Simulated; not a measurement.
Species: Rg. Configuration: [Rn] 5f14 6d10 7s1 (a chosen configuration; the ground configuration is not known). Method: Dirac Kohn-Sham, LDA (Slater exchange, Perdew-Wang correlation), spin-unpolarised, spherical densities, finite nucleus; Fermi nuclear charge, rms radius 6.05 fm (estimated from 0.836 A^(1/3) + 0.57 fm); computed with a radial shooting solver on a logarithmic mesh with Libxc functionals.

Spin-orbit splittings of the eigenvalues, e(l+1/2) - e(l-1/2), with zeta = 2 splitting/(2l+1) and mean radii in bohr:

[
 {"shell": "2p", "occ.": "6", "splitting (eV)": "10290", "zeta (eV)": "6858", "<r> j=l-1/2": "0.03188", "<r> j=l+1/2": "0.04509"},
 {"shell": "3p", "occ.": "6", "splitting (eV)": "2481", "zeta (eV)": "1654", "<r> j=l-1/2": "0.1004", "<r> j=l+1/2": "0.1239"},
 {"shell": "3d", "occ.": "10", "splitting (eV)": "429.4", "zeta (eV)": "171.7", "<r> j=l-1/2": "0.1056", "<r> j=l+1/2": "0.1121"},
 {"shell": "4p", "occ.": "6", "splitting (eV)": "703.9", "zeta (eV)": "469.3", "<r> j=l-1/2": "0.2285", "<r> j=l+1/2": "0.2717"},
 {"shell": "4d", "occ.": "10", "splitting (eV)": "114.9", "zeta (eV)": "45.95", "<r> j=l-1/2": "0.2631", "<r> j=l+1/2": "0.2747"},
 {"shell": "4f", "occ.": "14", "splitting (eV)": "33.67", "zeta (eV)": "9.619", "<r> j=l-1/2": "0.2540", "<r> j=l+1/2": "0.2594"},
 {"shell": "5p", "occ.": "6", "splitting (eV)": "200.7", "zeta (eV)": "133.8", "<r> j=l-1/2": "0.4695", "<r> j=l+1/2": "0.5553"},
 {"shell": "5d", "occ.": "10", "splitting (eV)": "28.56", "zeta (eV)": "11.42", "<r> j=l-1/2": "0.5888", "<r> j=l+1/2": "0.6148"},
 {"shell": "5f", "occ.": "14", "splitting (eV)": "5.838", "zeta (eV)": "1.668", "<r> j=l-1/2": "0.7235", "<r> j=l+1/2": "0.7414"},
 {"shell": "6p", "occ.": "6", "splitting (eV)": "40.18", "zeta (eV)": "26.79", "<r> j=l-1/2": "1.022", "<r> j=l+1/2": "1.266"},
 {"shell": "6d", "occ.": "10", "splitting (eV)": "2.749", "zeta (eV)": "1.099", "<r> j=l-1/2": "1.760", "<r> j=l+1/2": "1.943"},
 {"shell": "7p", "occ.": "0", "splitting (eV)": "1.936", "zeta (eV)": "1.291", "<r> j=l-1/2": "3.470", "<r> j=l+1/2": "5.252"}
]

Timing: the calculation behind this needed 0.28 s (wall time) on one thread (processor not recorded).
